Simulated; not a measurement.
Cost and result up the ladder for Ge(vinyl)3(tBu) (C10H18Ge) (29 atoms). Charge 0, multiplicity 1. Geometry: PBE-D4/def2-SVP.

```csv
atom,x (Å),y (Å),z (Å)
Ge1,-0.2517,0.0139,-0.4886
C2,-2.0305,0.8225,-0.3310
C3,-2.2553,2.1455,-0.2126
H4,-2.8987,0.1368,-0.3180
H5,-1.4307,2.8800,-0.2265
H6,-3.2737,2.5596,-0.1015
C7,1.0181,1.3046,-1.2393
C8,0.7104,2.1853,-2.2111
H9,2.0552,1.2891,-0.8554
H10,-0.3054,2.2509,-2.6392
H11,1.4580,2.8840,-2.6281
C12,-0.3650,-1.5476,-1.6680
C13,0.3236,-1.6667,-2.8184
H14,-1.0313,-2.3763,-1.3619
H15,0.9965,-0.8675,-3.1745
H16,0.2436,-2.5623,-3.4615
C17,0.3743,-0.5694,1.3309
C18,-0.6620,-1.5401,1.9178
C19,0.4978,0.6763,2.2199
C20,1.7335,-1.2676,1.1818
H21,-0.3482,-1.8776,2.9316
H22,-1.6598,-1.0657,2.0229
H23,-0.7814,-2.4501,1.2935
H24,-0.4704,1.2097,2.3166
H25,1.2400,1.3994,1.8216
H26,0.8287,0.3932,3.2448
H27,2.5083,-0.5893,0.7670
H28,1.6734,-2.1526,0.5149
H29,2.1027,-1.6178,2.1725
```

The program on 4 threads of AMD EPYC 9R45 on a shared host. Times are rough, and most runs start from the orbitals of an earlier one. PBE0-D4/def2-TZVP serves as the yardstick here, not as an exact answer. Differences are given only for rows in sets of like size (and for xTB, whose basis is part of the method), since another set adds its own error. Binding counts from free atoms at the same level (Ge triplet, C triplet, H doublet; other spins of the atoms weren't run), without zero-point energy or a counterpoise term.

The 6-31G sets use Cartesian d functions. B3LYP takes the VWN-RPA correlation. Correlated methods freeze 19 core orbitals; core or outer-core shells of Ge are correlated, in sets that lack core-valence functions. The rows differ in basis, and correlated rows in double-zeta sets carry the largest basis error.

Run but left out: HF/STO-3G, HF/6-31G (restricted singlet, unstable in another Hartree–Fock run and untested here).

Correlated methods converge slowly with the basis, most of all in double-zeta sets.

| level | functions | wall time |
| --- | --- | --- |
| PBE-D4/def2-SVP | 262 | 1.9 s |
| B3LYP-D4/6-31G | 155 | 2 s |
| LDA (SPW92)/def2-TZVP | 466 | 2.5 s |
| PBE0-D4/def2-SVP | 262 | 3.5 s |
| BLYP-D4/def2-TZVP | 466 | 3.8 s |
| PBE-D4/def2-TZVP | 466 | 3.9 s |
| MP2/def2-SVP | 262 | 4.5 s |
| r2SCAN-D4/def2-TZVP | 466 | 6.5 s |
| PBE0-D4/def2-TZVP (with forces) | 466 | 15 s |

(1) Estimate what each level gives for the binding energy per atom (eV).

Answers

(1) 
```csv
level,binding energy per atom (eV),difference from PBE0-D4/def2-TZVP (eV),remarks
PBE-D4/def2-SVP,4.34,–,–
B3LYP-D4/6-31G,4.18,–,–
LDA (SPW92)/def2-TZVP,4.78,0.54,–
PBE0-D4/def2-SVP,4.28,–,–
BLYP-D4/def2-TZVP,4.20,-0.05,–
PBE-D4/def2-TZVP,4.30,0.06,–
MP2/def2-SVP,4.09,–,restricted SCF unstable
r2SCAN-D4/def2-TZVP,4.22,-0.02,–
PBE0-D4/def2-TZVP (with forces),4.24,0.00,–
```
